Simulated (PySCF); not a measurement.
**How the electrostatic solvation energy scales with the dielectric constant**

System: Be(Et)(GeH3) (C2H8BeGe), singlet, geometry from GFN2-xTB (such geometries of metal compounds can be far from the true shape). Level: PBE0/6-31G run with PySCF. Sums are taken with unrounded values, so a last digit can differ.

IEF-PCM at a fixed geometry gives E(solvent) - E(gas) = -3.39 kcal/mol in dimethylsulfoxide (ε = 46.826). Other solvents: 2-propanol (ε = 19.264), chloroform (ε = 4.7113), n-hexane (ε = 1.8819).

### Question
Estimate the other solvents by scaling with f(ε) = (ε - 1)/(2ε + 1) (Onsager, for a dipole).

### Answer
f = 0.4842 for dimethylsulfoxide; each estimate is -3.39 × f(ε)/0.4842.
| solvent | f(ε) | estimate (kcal/mol) | IEF-PCM run (kcal/mol) |
|---|---|---|---|
| 2-propanol | 0.4621 | -3.23 | -3.18 |
| chloroform | 0.3561 | -2.49 | -2.30 |
| n-hexane | 0.1851 | -1.29 | -1.09 |
The scaling leaves out higher multipoles, the cavity's shape and the solute's polarisation. Cavity and dispersion terms are in neither column.
